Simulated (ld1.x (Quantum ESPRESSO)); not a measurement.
## Logarithmic derivatives: Th (Z = 90), TM

```json
{
 "Element": "Th",
 "Generator": "ld1.x (Quantum ESPRESSO) 7.5",
 "Type": "norm-conserving Troullier–Martins (Kleinman–Bylander form)",
 "Functional": "PBE",
 "Relativity": "scalar-relativistic",
 "Frozen core": "[Rn]",
 "Valence charge": "4",
 "Reference configuration": "5f0 6d2 7s2 7p0",
 "Partial waves": "7p (bound, empty): rc 4.30 bohr; 6d (bound): rc 3.94 bohr; 5f (bound, empty): rc 2.50 bohr; 7s (bound): rc 3.68 bohr",
 "Local potential": "the s channel",
 "Core correction": "none"
}
```

The phase is arctan(r·u′/u) with u = r·R(r), unwrapped; energies in Ry, scanned from -2 to 5 Ry. A pole is an energy at which the radial function vanishes at the test radius. The pseudo phase is shifted by a multiple of π to meet the all-electron one at the reference energy, and phase errors are pseudo minus all-electron; the curves can meet again beyond the range given. Levels narrower than the energy grid can be missing from the lists of poles.

| channel | radius (bohr) | reference energy (Ry) | poles, all-electron | poles, pseudo | unbroken range about the reference energy with phases within 0.05 rad | phase error 1 Ry above the reference energy (rad) |
| --- | --- | --- | --- | --- | --- | --- |
| s | 4.62 | -0.32 | 0.12, 2.97 | 0.11, 2.26, 4.54 | below 0.8 | -0.029 |
| p | 4.62 | -0.09 | -1.70, 0.83, 3.98 | 0.72, 3.00 | -1.7 to 0.9 | -0.049 |
| d | 4.62 | -0.23 | -0.07, 2.07 | -0.07, 2.34 | below 0.5 | +0.240 |
| f | 4.62 | -0.28 | -0.26, 1.47, 4.05 | -0.26, 1.92 | below 0.2 | +0.609 |

Phases in the s channel:

```
E (Ry)  all-electron  pseudo
 -2.00         1.396   1.395
 -1.76         1.379   1.379
 -1.52         1.357   1.356
 -1.28         1.324   1.324
 -1.04         1.270   1.269
 -0.80         1.158   1.156
 -0.56         0.762   0.758
 -0.32        -0.935  -0.935
 -0.08        -1.447  -1.449
  0.16        -1.588  -1.593
  0.40        -1.671  -1.681
  0.64        -1.749  -1.774
  0.88        -1.860  -1.938
  1.12        -2.105  -2.545
  1.36        -3.048  -4.102
  1.60        -4.168  -4.484
  1.84        -4.454  -4.607
  2.08        -4.564  -4.675
  2.32        -4.624  -4.725
  2.56        -4.664  -4.774
  2.80        -4.694  -4.841
  3.04        -4.720  -4.983
  3.28        -4.744  -5.854
  3.52        -4.768  -7.497
  3.76        -4.795  -7.703
  4.00        -4.831  -7.775
  4.24        -4.884  -7.817
  4.48        -4.982  -7.847
  4.72        -5.251  -7.874
  4.96        -6.497  -7.902
```

Cost: the calculation behind this took 2.3 s (wall time) on one thread (processor not recorded).
